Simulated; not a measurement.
All-electron atom: the berkelium ion Bk4+ in [Rn] 5f7.

Method: scalar-relativistic Kohn-Sham, PBEsol, spin-unpolarised, spherical densities, finite nucleus; Fermi nuclear charge, rms radius 5.82 fm (estimated from 0.836 A^(1/3) + 0.57 fm); computed with a radial shooting solver on a logarithmic mesh with Libxc functionals.

Energy parts (eV):
part                       energy
total                  -871785.78
kinetic                1048305.41
electron-nucleus      -2224032.62
Hartree                 317838.87
exchange-correlation    -13897.44

Orbitals (lengths in bohr, moments of r in powers of bohr):
orbital  occ.  eigenvalue (eV)      <r^2>
1s          2        -132063.2  0.0002248
2s          2        -25246.47   0.003334
2p          6        -20584.71   0.003069
3s          2        -6516.796    0.02137
3p          6        -5238.387    0.02341
3d         10        -4215.231    0.01958
4s          2        -1744.750    0.09747
4p          6        -1327.852     0.1154
4d         10        -938.6255     0.1251
4f         14        -537.5021     0.1202
5s          2        -431.7603     0.4033
5p          6        -299.1227     0.5163
5d         10        -167.7114     0.6993
5f          7         -47.6112      1.470
6s          2         -97.4298      1.869
6p          6         -64.4594      2.771

The highest occupied level is 5f at -47.611 eV. The density falls to 0.001 e/bohr^3 at r = 3.25 bohr. The electron density at the nucleus is 1.053e+07 e/bohr^3 (large components only). For comparison, the ionisation energy in NIST's Atomic Spectra Database is 56 eV (theoretical). In exact Kohn-Sham theory the highest level is minus the ionisation energy, but local and semilocal functionals leave it too shallow, through self-interaction and a potential that decays too fast; potentials with the right tail come closer. Summed over all electrons, <r^2> = 45.78 bohr^2, which gives a Langevin (diamagnetic) susceptibility term of -36.3 x 10^-6 cm^3/mol.

Beside tabulated values, note that spin-unpolarised runs miss the spin-polarisation part of the exchange energy of open shells, and scalar-relativistic runs lack spin-orbit coupling.

Timing: the run behind this took 0.23 s (wall time) on one thread (processor not recorded).
